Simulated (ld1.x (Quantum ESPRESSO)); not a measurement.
# americium (Am): TM pseudisation with PBE, fully relativistic reference atom.

americium (Am), norm-conserving Troullier–Martins (Kleinman–Bylander form), made with ld1.x (Quantum ESPRESSO) 7.5 (PBE, fully relativistic). Core [Xe] 4f14 5d10 5f7, reference 6s2 6p6 6d1 7s1 7p0. Waves: 6p (bound): rc 2.55 bohr; 6d (bound): rc 2.90 bohr; 6s (bound): rc 1.65 bohr. Local part: the s channel. Core correction: Bessel-smoothed model core inside 0.75 bohr.

Open shells are filled in proportion to 2j + 1 (rel_dist='average').

Occupied shells without a wave of their own: 7s. They enter only through the test configuration that unscreens the potential, and ld1.x also counts them in the model core charge.

* Cutoffs needed: 50 Ry and 100 Ry (the cutoffs (Ry, on a coarse ladder) from which the occupation-weighted sum of valence levels, in a spherical-Bessel basis at the reference potential, stays within 10 and 1 mRy of its value at 400 Ry)
* Ghost test: ghost state, extra bound levels that the all-electron valence spectrum of the same l lacks: p1/2 at -872.4 eV; a true bound ghost makes a file unfit for plane-wave use (spherical-Bessel basis up to 400 Ry, 20 bohr box)
* Largest excitation error: -905 meV (all-electron minus pseudo) for 6s1 6p6 6d0 7s2 7p0, out of 7 test configurations

Note: ghost state, extra bound levels that the all-electron valence spectrum of the same l lacks: p1/2 at -872.4 eV. A true bound ghost makes a file unfit for plane-wave use. ld1.x takes every shell without a wave as core, so the model core holds the 7s electrons as well and exchange and correlation see them twice. This cancels in the reference configuration, but the file is broken for other ones, and its errors say nothing about a proper core correction.

Time and hardware: the calculation behind this took 4.2 s (wall time) on one thread (processor not recorded).
